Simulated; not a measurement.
Basis sets compared for B(TeMe2)H3 (C2H9BTe). Charge 0, multiplicity 1. Geometry B3LYP-D4/def2-SVP. The program on 4 threads of Arm Neoverse V2 on a shared host; times are rough, and most runs start from earlier orbitals.

Cartesian coordinates in Å:
```
B 0.269 -1.937 0.445
Te -1.069 -0.215 -0.353
C 0.377 0.674 -1.695
C -0.704 1.202 1.240
H 1.352 0.652 -1.193
H 0.074 1.699 -1.945
H 0.406 0.053 -2.600
H 0.361 1.142 1.500
H -0.984 2.212 0.914
H -1.316 0.894 2.097
H 0.325 -2.679 -0.519
H -0.386 -2.355 1.383
H 1.295 -1.343 0.726
```

In the def2 sets Te takes a core potential; there is no spin–orbit coupling.

Binding counts from free atoms (B doublet, Te triplet, C triplet, H doublet) in the same basis, without a counterpoise term.

| level | functions | energy (Eh) | HOMO (eV) | LUMO (eV) | binding per atom (eV) | wall time |
| --- | --- | --- | --- | --- | --- | --- |
| PBE-D4/def2-SVP | 113 | -374.2149 | -6.06 | -1.58 | 3.52 | 0.9 s |
| PBE-D4/def2-TZVP | 197 | -374.3516 | -6.13 | -1.76 | 3.52 | 1.6 s |
| r2SCAN-D4/def2-TZVP | 197 | -374.5512 | -6.34 | -1.55 | 3.48 | 3.3 s |
| PBE0-D4/def2-SVP | 113 | -374.2620 | -7.13 | -0.76 | 3.48 | 1.1 s |
| PBE0-D4/def2-TZVP | 197 | -374.3933 | -7.15 | -0.93 | 3.48 | 2.2 s |

(1) Estimate the rows for PBE-D4/def2-TZVPD, r2SCAN-D4/def2-TZVPD, PBE0-D4/def2-TZVPD.

## Answers

(1) 
```
               level  functions  energy (Eh)  HOMO (eV)  LUMO (eV)  binding per atom (eV)  wall time
   PBE-D4/def2-TZVPD        251    -374.3523      -6.14      -1.81                   3.52      2.5 s
r2SCAN-D4/def2-TZVPD        251    -374.5518      -6.34      -1.57                   3.48        5 s
  PBE0-D4/def2-TZVPD        251    -374.3939      -7.15      -1.02                   3.48      3.4 s
```
